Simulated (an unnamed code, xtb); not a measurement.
Species: NbOCl (charge 0, triplet). SMILES: [O]=[Nb][Cl]

Atoms: Nb1, O2, Cl3. Bonds: Nb1-O2, Nb1-Cl3.

Optimised bond lengths (Å) and angles (degrees) at several levels: GFN-FF with xtb; GFN2-xTB with xtb; SVWN5/def2-TZVP with the unnamed code; r2SCAN/def2-TZVP with the unnamed code; B3LYP-D3(BJ)/def2-TZVP with the unnamed code.

```csv
coordinate,GFN-FF,GFN2-xTB,SVWN5/def2-TZVP,r2SCAN/def2-TZVP,B3LYP-D3(BJ)/def2-TZVP
Nb1-O2,1.733,1.664,…,1.692,1.693
Nb1-Cl3,2.162,2.174,…,2.309,2.327
O2-Nb1-Cl3,179.9,176.3,…,115.0,116.2
```

The GFN2-xTB run began from a nearly linear geometry and stopped close to it, with a small imaginary bending frequency (about 11i cm⁻¹), so its angle is not that of a confirmed minimum.

Problem. Fill in the missing entries.

Solution. 
- Nb1-O2, SVWN5/def2-TZVP: 1.685
- Nb1-Cl3, SVWN5/def2-TZVP: 2.272
- O2-Nb1-Cl3, SVWN5/def2-TZVP: 112.1
